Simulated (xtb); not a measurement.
C4H8O2, charge +1, doublet, at a GFN2-xTB geometry (a state made from the parent by changing its charge; the spin is typed, not shown lowest). Base run: GFN1-xTB (xtb 6.7.1).

Input for xtb:
```
$ xtb mol.xyz --gfn 1 --chrg 1 --uhf 1 --json

# file mol.xyz
14

C      1.24838121     0.56633122     0.05490556
C      0.95109126    -0.88057717     0.44967831
O     -0.15829135    -1.41723176    -0.19263771
C     -1.10562953    -0.50305209    -0.63774859
C     -1.09384294     0.81729805     0.13316473
O      0.15829135     1.41723176     0.19263771
H      2.07764636     0.99644659     0.62759449
H      1.55719393     0.55712742    -1.01008607
H      1.79779810    -1.55014425     0.26147632
H      0.76493273    -0.88889739     1.54280820
H     -0.89358449    -0.26296187    -1.69937506
H     -2.08246681    -0.99858341    -0.60791300
H     -1.79297765     1.55228106    -0.28115781
H     -1.42854218     0.59473184     1.16665293
```

Each row names what was changed in the base input (with any setting that the change needs).

```tsv
change	ΔE vs base (eV)	SCF cycles
base	0.00	8
charge = 2; multiplicity = 1	20.69	8
charge = 2; multiplicity = 3	21.63	9
charge = 3; multiplicity = 2	48.38	9
charge = 1; multiplicity = 4	9.62	11
charge = 0; multiplicity = 1	-14.55	9
charge = 1; multiplicity = 6	20.04	10
```

All states are at the same geometry, so the differences are vertical. In GFN-xTB differences between charges lack an empirical shift and aren't ionisation energies, and spin states lack spin polarisation.
